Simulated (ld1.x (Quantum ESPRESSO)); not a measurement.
# Co: ultrasoft pseudisation with LDA (PZ), scalar-relativistic reference atom.

ld1.x (Quantum ESPRESSO) 7.5 was run on this input:

```
&input
   title='Co', zed=27., rel=1, dft='PZ', iswitch=3,
   config='[Ar] 3d7 4s2 4p0',
   nld=3, rlderiv=1.95, eminld=-7.0, emaxld=5.0, deld=0.02
 /
 &inputp
   pseudotype=3, tm=.true., lloc=-2, rcloc=1.30,
   nlcc=.false.,
   file_pseudopw='Co.UPF', file_wfcaegen='ae.wfc', file_wfcncgen='nc.wfc', file_beta='beta', file_chi='chi', file_wfcusgen='us.wfc'
 /
6
4S  1  0   2.00   0.00  1.50  1.80  0.0
4S  1  0   0.00   0.45  1.50  1.80  0.0
3P  2  1   6.00   0.00  1.15  1.20  0.0
4P  3  1   0.00   0.00  1.15  1.20  0.0
3D  3  2   7.00   0.00  0.95  1.00  0.0
3D  3  2   0.00   1.05  0.95  1.00  0.0
 &test
   configts(1)='3p6 3d7 4s2 4p0'
 /
```

Command:

```bash
ld1.x < Co.in > Co.out
```

The program printed (shortened: banner, matrices, multipoles, cross overlaps and the repeated all-electron block are left out):

```
[... start of the log left out ...]

      Wfc   3D  rcut= 0.955  Using Troullier-Martins method
      Wfc-us  3D rcutus= 1.004  Estimated cut-off energy=   112.73 Ry

      Wfc   3D  rcut= 0.955  Using Troullier-Martins method
      Wfc-us  3D rcutus= 1.004  Estimated cut-off energy=   120.64 Ry

       Warning: n=1, l=0 expected 0 nodes, found 1
       Setting wfc to zero for this iteration
       (This warning will only be printed once per wavefunction)

       Zero norm: self consistency problem; state:  3 (l=  0, j=0.0)

     ------------------- End of pseudopotential generation -------------------

     Computing logarithmic derivative in   1.95998

       Warning: n=2, l=1 expected 0 nodes, found 1
       Setting wfc to zero for this iteration
       (This warning will only be printed once per wavefunction)

       Zero norm: self consistency problem; state:  3 (l=  0, j=0.0)

       Warning: n=3, l=2 expected 0 nodes, found 1
       Setting wfc to zero for this iteration
       (This warning will only be printed once per wavefunction)

       Zero norm: self consistency problem; state:  2 (l=  2, j=0.0)
       Zero norm: self consistency problem; state:  3 (l=  0, j=0.0)

 %%%%%%%%%%%%%%%%%%%%%%%%%%%%%%%%%%%%%%%%%%%%%%%%%%%%%%%%%%%%%%%%%%%%%%%%%%%%%%
     Error in routine chargeps (1):
     negative rho
 %%%%%%%%%%%%%%%%%%%%%%%%%%%%%%%%%%%%%%%%%%%%%%%%%%%%%%%%%%%%%%%%%%%%%%%%%%%%%%

     stopping ...
```

The run stopped because the pseudo-density turned negative during the self-consistent test, most likely because a state had been found with a wrong node count and its wave set to zero before.

The run took about 1.6 s on one core of a shared server CPU.
